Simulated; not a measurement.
Start from `N[SiH](F)OCF` and change one atom or group to get `N[SiH2]O[SiH](N)F`.

PBE0-D4/def2-TZVP geometries, multiplicity 1. Each molecule was computed in one conformer, which needn't be the lowest.

```csv
property,`N[SiH](F)OCF`
size of the dipole moment (B3LYP/def2-TZVPP) / D,2.47
size of the dipole moment (PBE/def2-TZVPP) / D,2.45
HOMO energy (PBE0/def2-TZVPP) / eV,-8.20
LUMO energy (ωB97M-V/def2-TZVPP) / eV,2.24
HOMO energy (PBE/def2-TZVPP) / eV,-6.69
size of the dipole moment (ωB97M-V/def2-TZVPP) / D,2.46
```

Task: Give the same properties after the change, and the shifts. (Estimate.)

Result: The calculation gave: 
| property | `N[SiH2]O[SiH](N)F` | shift |
| --- | --- | --- |
| size of the dipole moment (B3LYP/def2-TZVPP) / D | 3.33 | 0.86 |
| size of the dipole moment (PBE/def2-TZVPP) / D | 3.34 | 0.89 |
| HOMO energy (PBE0/def2-TZVPP) / eV | -7.81 | 0.39 |
| LUMO energy (ωB97M-V/def2-TZVPP) / eV | 1.90 | -0.34 |
| HOMO energy (PBE/def2-TZVPP) / eV | -6.29 | 0.40 |
| size of the dipole moment (ωB97M-V/def2-TZVPP) / D | 3.35 | 0.89 |

With PBE0 the HOMO rises by 0.39 eV and the LUMO falls by 0.37 eV, so the gap narrows by about 0.76 eV. PBE moves the HOMO by 0.40 eV and ωB97M-V by 0.38 eV. Dipoles are sizes alone; their direction can turn.

B3LYP here is the variant with VWN-RPA as its local correlation; programs differ in this.

Positive LUMOs are unbound, so they and the gaps depend on the basis.

Wall-clock times of runs on species here (11 to 13 atoms): PBE0-D4/def2-TZVPP single point (2 runs), 2.4 to 3.3 s each on 2 to 4 threads, plus one NVIDIA H100 GPU for one of the runs; PBE0-D4/def2-TZVP relaxation (2 runs), 51 s to 1.9 min each on 2 to 4 threads, plus one NVIDIA H100 GPU for one of the runs. They ran on AMD EPYC 7R13 or Arm Neoverse V2. The hosts and some GPUs were shared, so the times are rough. The program was a development build.
